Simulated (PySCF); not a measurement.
## How methods differ on the excitation energy of Po²⁺

Po²⁺ [Xe] 4f14 5d10 6s2 6p2 (3P) → Po²⁺ [Xe] 4f14 5d10 6s2 6p1 6d1 (high-spin determinant), as a difference of total energies. All numbers are calculated (PySCF 2.14, scalar relativity through the core potential, in aug-cc-pVQZ-PP with ECP60MDF (7s7p5d3f2g, 92 functions)). Correlated levels: valence: 5s2 5p6 5d10 frozen. The calculations carry no spin-orbit coupling.

```csv
method,excitation energy (eV)
UHF,12.662
MP2 (valence),12.425
SCS-MP2 (valence),12.447
CCSD (valence),11.421
CCSD(T) (valence),10.720
```

Q: How much does correlation contribute at CCSD(T) (valence)?

A: 10.720 − (12.662) = -1.942 eV, measured against UHF.

Spin-orbit coupling is strong in these open shells (close to jj coupling). The scalar numbers leave it out and a first-order estimate fails, so it can dominate the gap to the real levels.

The promoted electron is Rydberg-like, and one or two diffuse shells describe it only roughly, which tends to raise the upper state.

The coupled-cluster amplitudes are large for the upper state (T1 above 0.03 or a double amplitude above 0.15), so a single reference is strained.

One determinant can mix LS terms or lose the atom's symmetry, so its energy needn't be that of a pure term.
